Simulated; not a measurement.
Species: Sg. Configuration: [Rn] 5f14 6d4.5 7s1.5 (fractional occupations, a model configuration). Method: scalar-relativistic Kohn-Sham, r2SCAN, spin-unpolarised, spherical densities, finite nucleus; meta-GGA in the generalised Kohn-Sham scheme; Fermi nuclear charge, rms radius 5.97 fm (estimated from 0.836 A^(1/3) + 0.57 fm); computed with a radial shooting solver on a logarithmic mesh with Libxc functionals.

X-ray form factor f0, the Fourier transform of the density (f0(0) = 106):

| sin(theta)/lambda (1/angstrom) | f0 (electrons) |
|---|---|
| 0.05 | 104.501 |
| 0.1 | 100.713 |
| 0.15 | 95.904 |
| 0.2 | 90.874 |
| 0.25 | 85.926 |
| 0.3 | 81.159 |
| 0.4 | 72.381 |
| 0.5 | 64.823 |
| 0.6 | 58.486 |
| 0.8 | 48.756 |
| 1 | 41.764 |
| 1.25 | 35.369 |
| 1.5 | 30.395 |
| 2 | 22.542 |

Run time: the calculation behind this took 0.34 s of wall time on one thread (processor not recorded).
